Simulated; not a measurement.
Calculated with an electronic-structure code (gas phase, PBE0-D4/def2-TZVP geometries, no zero-point term in ΔE). CBS: MP2 limit from def2 TZ/QZ plus the TZ coupled-cluster correction, frozen cores. This one scheme is used for every species. Each species was taken in one conformer, which may not be the lowest.

Reaction (hydrogenolysis of a C–N bond): `NC[SiH2]P` + H₂ → `C[SiH2]P` + NH₃

```tsv
species	CCSD(T)/CBS(def2) energy (Eh)
`NC[SiH2]P`	-727.57571
H₂	-1.17544
`C[SiH2]P`	-672.28696
NH₃	-56.50880
```

Problem. Work out ΔE.

Solution. ΔE = (-672.28696) + (-56.50880) − (-727.57571) − (-1.17544) = -0.04461 Eh = -117.1 kJ/mol.

Largest T1 diagnostic among the species: 0.012.

From PBE to PBE0 (25 % exact exchange), in def2-TZVPP and without D4, ΔE moves by −4.1 kJ/mol. The D4 term adds +8.8 kJ/mol with B3LYP and +4.8 kJ/mol with PBE0; it sums over pairs of atoms, weighted by their polarisabilities, and B3LYP, whose exchange is more repulsive, gets the larger term.

B3LYP here is the variant with VWN-RPA as its local correlation; programs differ in this.

Wall-clock times of runs on species here: CCSD(T)/def2-TZVPP single point (4 runs), 0.1 to 88 s each. They ran on 2 to 4 threads of various AMD EPYC and Arm Neoverse processors (where recorded). Some shared hosts; development build.
